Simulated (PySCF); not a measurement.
The second ionisation energy along the noble gases

Calculated with PySCF 2.14 from differences of total energies of unrestricted determinants, without spin-orbit coupling. Values in eV. The last column holds reference values (NIST; (s) semi-empirical, (t) theoretical, else measured). Unmarked ones compare directly (S terms, centres of terms, or small fine structure); those marked * lie between the lowest fine-structure levels and include a spin-orbit shift.

```csv
element,configurations,LDA,PBE0,SCS-MP2 (valence),MP2 (valence and next inner shell),CCSD (valence and next inner shell),CCSD(T) (valence and next inner shell),reference
"Ne (aug-cc-pwCVDZ, non-relativistic)",[He] 2s2 2p5 → [He] 2s2 2p4,41.511,41.058,40.497,40.561,40.493,40.517,40.963 *
"Ar (aug-cc-pwCVDZ, non-relativistic)",[Ne] 3s2 3p5 → [Ne] 3s2 3p4,27.853,27.628,27.126,27.167,27.086,27.104,27.630 *
"Kr (aug-cc-pwCVDZ-PP with ECP10MDF, ECP)",[Ar] 3d10 4s2 4p5 → [Ar] 3d10 4s2 4p4,24.555,24.308,23.855,23.968,23.882,23.901,24.360 *
"Xe (aug-cc-pwCVDZ-PP with ECP28MDF, ECP)",[Kr] 4d10 5s2 5p5 → [Kr] 4d10 5s2 5p4,21.389,21.122,20.620,20.756,20.665,20.685,20.975 (s) *
"Rn (aug-cc-pwCVDZ-PP with ECP60MDF, ECP)",[Xe] 4f14 5d10 6s2 6p5 → [Xe] 4f14 5d10 6s2 6p4,20.187,19.883,19.360,19.534,19.435,19.458,18.99 ± 0.06 (t) *
```

For Rn a determinant mixes LS terms or the coupling is close to jj, so these rows are model values.

"Valence" correlates the outer s and p shells and, in groups 3 to 12 and the f block, the outer d or f shell, open or full, or the next shell where the ion has no valence electron left; the wider scheme adds the next inner shell.
